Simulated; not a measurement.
`C[Se]BCF` + `O[SiH2]I` → `C[Se][SiH2]O` + `FCBI`  (redistribution)

Calculated with an electronic-structure code (gas phase, PBE0-D4/def2-TZVP geometries, no zero-point term in ΔE). CCSD(T)/CBS is the MP2 limit (def2-TZVPP, def2-QZVPP) plus CCSD(T) − MP2 in def2-TZVPP, frozen cores. DFT in def2-TZVPP. Elements past krypton have def2 core potentials. For I, Se outer-core shells are correlated without core-valence functions, which leaves a few kJ/mol of doubt a bond. Scalar relativity is left out up to krypton. Each species was taken in one conformer, which may not be the lowest.

`C[Se]BCF`:

Cartesian coordinates in Å:
```
C -0.038 1.911 -1.330
Se -0.977 0.896 0.046
B 0.210 -0.567 0.305
C -0.174 -1.712 1.305
F 0.876 -2.597 1.524
H 0.065 2.938 -0.988
H -0.620 1.882 -2.249
H 0.941 1.465 -1.487
H 1.229 -0.597 -0.315
H -0.494 -1.329 2.282
H -1.019 -2.291 0.907
```

`O[SiH2]I`:

Z-matrix (Å, degrees):
```
Si
I 1 2.446
O 1 1.635 2 111.4
H 1 1.475 2 108.7 3 116.9
H 1 1.482 2 105.7 3 -122.4
H 3 0.959 1 118.3 2 -55.5
```

`C[Se][SiH2]O`:

Cartesian coordinates in Å:
```
C 1.645 -0.678 0.226
Se 1.088 1.195 0.368
Si -1.119 0.826 0.120
O -1.428 0.167 -1.360
H 1.343 -1.079 -0.739
H 1.216 -1.261 1.039
H 2.730 -0.685 0.303
H -1.758 2.156 0.279
H -1.622 -0.118 1.157
H -2.095 -0.521 -1.392
```

`FCBI`:

Z-matrix (Å, degrees):
```
C
B 1 1.553
F 1 1.379 2 116.6
H 1 1.101 2 108.6 3 122.9
H 1 1.101 2 108.6 3 -122.9
I 2 2.099 1 122.4 3 0.0
H 2 1.191 1 119.6 3 -180.0
```

```csv
level,ΔE (kJ/mol)
PBE0-D4,43.5
PBE0,45.2
HF/def2-TZVPP,44.9
CCSD/CBS(def2),43.5
```

Task: What does CCSD(T)/CBS give? (An estimate is asked.)

Result: Computed: +43.1 kJ/mol. The listed levels differ from it by 0.4, 2.1, 1.8, 0.4 kJ/mol.

Largest T1 diagnostic among the species: 0.012.

The D4 term adds −3.1 kJ/mol with B3LYP and −1.7 kJ/mol with PBE0; it sums over pairs of atoms, weighted by their polarisabilities, and B3LYP, whose exchange is more repulsive, gets the larger term.

B3LYP here is the variant with VWN-RPA as its local correlation; programs differ in this.

CCSD(T)/CBS has its own doubt, a few kJ/mol and more with outer-core shells, so smaller differences from it don't rank the levels.

Wall-clock times of runs on species here (6 to 11 atoms): PBE0-D4/def2-TZVPP single point (4 runs), 2.4 to 14 s each on 2 to 4 threads; MP2/def2-QZVPP single point (4 runs), 14 to 27 s each on 2 to 4 threads; PBE0-D4/def2-TZVP relaxation (4 runs), 20 s to 1.9 min each on 2 to 4 threads; PBE0-D4/def2-TZVP vibrational analysis (2 runs), 85 s to 1.7 min each on 2 threads; CCSD(T)/def2-TZVPP single point (4 runs), 88 s to 4.4 min each on 2 to 4 threads. They ran on various AMD EPYC and Arm Neoverse processors. The hosts were shared, so the times are rough. The program was a development build.
